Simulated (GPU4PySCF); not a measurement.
Zr(Cp)2(Me)2 (C12H16Zr), SMILES [CH3][Zr+2][CH3].c1cc[cH-]c1.c1cc[cH-]c1 (of its parts, which are bonded in the computed structure), neutral, multiplicity 1.

Geometry optimised at ωB97M-D3(BJ)/def2-TZVP. The spin state was assumed, not searched. The isomer is the one that the SMILES or the coordinates give; other isomers of the formula were not compared. The def2 effective core potentials stand for the cores of Zr; spin–orbit coupling is left out.

Vertical ionisation energy (IE) and electron affinity (EA) in eV. Rows of orbital energies are one-electron estimates. Where ΔSCF, EOM or ADC give a negative EA the extra electron is unbound and the value depends on the basis.

| level | IE | EA |
|---|---|---|
| −ε(HOMO), −ε(LUMO), r2SCAN/def2-TZVPD (GPU4PySCF) | 5.87 | 1.79 |
| −ε(HOMO), −ε(LUMO), PBE/def2-TZVPD (GPU4PySCF) | ? | ? |

Q: What belongs in the gaps? (An estimate is asked for; the answer gives what the named calculation found.)

A: 
- −ε(HOMO), −ε(LUMO), PBE/def2-TZVPD (GPU4PySCF), IE: 5.66
- −ε(HOMO), −ε(LUMO), PBE/def2-TZVPD (GPU4PySCF), EA: 2.00
